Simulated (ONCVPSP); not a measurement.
# Before and after: ONCV potential for berkelium (Bk)

```json
{"Element": "Bk (Z = 97)", "Generator": "ONCVPSP 4.0.1", "Type": "optimised norm-conserving Vanderbilt (ONCV)", "Functional": "LDA (Perdew-Wang 92)", "Relativity": "scalar-relativistic", "Frozen core": "[Xe] 4f14 5d10", "Valence charge": "19", "Reference configuration": "5f8 6s2 6p6 6d1 7s2", "Partial waves": "6s+7s: rc 2.10 bohr, ncon 4, nbas 8, qcut 7.1 1/bohr, 2 projectors; 6p: rc 1.55 bohr, ncon 4, nbas 8, qcut 4.2 1/bohr, 1 projector; 6d: rc 2.85 bohr, ncon 4, nbas 9, qcut 3.9 1/bohr, 2 projectors, debl 2.2 Ha; 5f: rc 1.20 bohr, ncon 3, nbas 8, qcut 11.5 1/bohr, local", "Local potential": "the f channel", "Core correction": "Teter function, parameters optimised by the program"}
```

Change: f: qcut 10.3.

Cutoffs: the cutoffs (Ha) at which the residual kinetic energy of the hardest occupied pseudo-wave falls to 1 and 0.1 mHa per electron; they do not see the model core or the augmentation charge, which bear on the density cutoff. Errors are all-electron minus pseudo energies relative to the spin-unpolarised reference configuration.

What does the change do?

The potential gets harder (73 Ha and 87 Ha → 73 Ha and 204 Ha); both files keep a bound ghost (p, s); the errors of the 4 common tests hardly move.

| quantity | base | changed |
| --- | --- | --- |
| cutoff, loose | 73 Ha | 73 Ha |
| cutoff, tight | 87 Ha | 204 Ha |
| loose cutoff by channel | s 15 Ha, p 73 Ha, d 5.6 Ha, f 58 Ha | s 15 Ha, p 73 Ha, d 5.6 Ha, f 55 Ha |
| bound ghosts | s, p | s, p |
| GHOST(+) flags under 300 eV | d at 72.2 eV | d at 89.7 eV |
| error for 5f9 6s2 6p6 6d0 7s2, meV [ΔE -4.17 eV] | -108 | -111 |
| error for 5f9 6s2 6p6 6d0 7s1, meV [ΔE 2.61 eV] | -114 | -117 |
| error for 5f9 6s2 6p6 6d0 7s0, meV [ΔE 15.05 eV] | -121 | -124 |
| error for 5f9 6s2 6p6 6d1 7s1, meV [ΔE -1.10 eV] | -85 | -88 |
| s: phases at 2.13 bohr within 0.05 rad from the reference energy up to (Ha; the scan ends near 5) | to the end of the scan | to the end of the scan |
| p: phases at 1.57 bohr within 0.05 rad from the reference energy up to (Ha; the scan ends near 5) | 3.8 | 4.2 |
| d: phases at 2.89 bohr within 0.05 rad from the reference energy up to (Ha; the scan ends near 5) | 2.6 | 3.3 |
| f: phases at 1.22 bohr within 0.05 rad from the reference energy up to (Ha; the scan ends near 5) | 4.9 | 4.2 |
| rms error of d²Exc/dni dnj with the model core, mHa | 0.46 | 0.47 |

 A true bound ghost makes a file unfit for plane-wave use even where its test errors are small: the radial tests pick states by their node count and pass the ghost by.

Of two timed runs behind this, the shorter took 7.5 s of wall time and the longer 8 s, on one thread (processor not recorded).
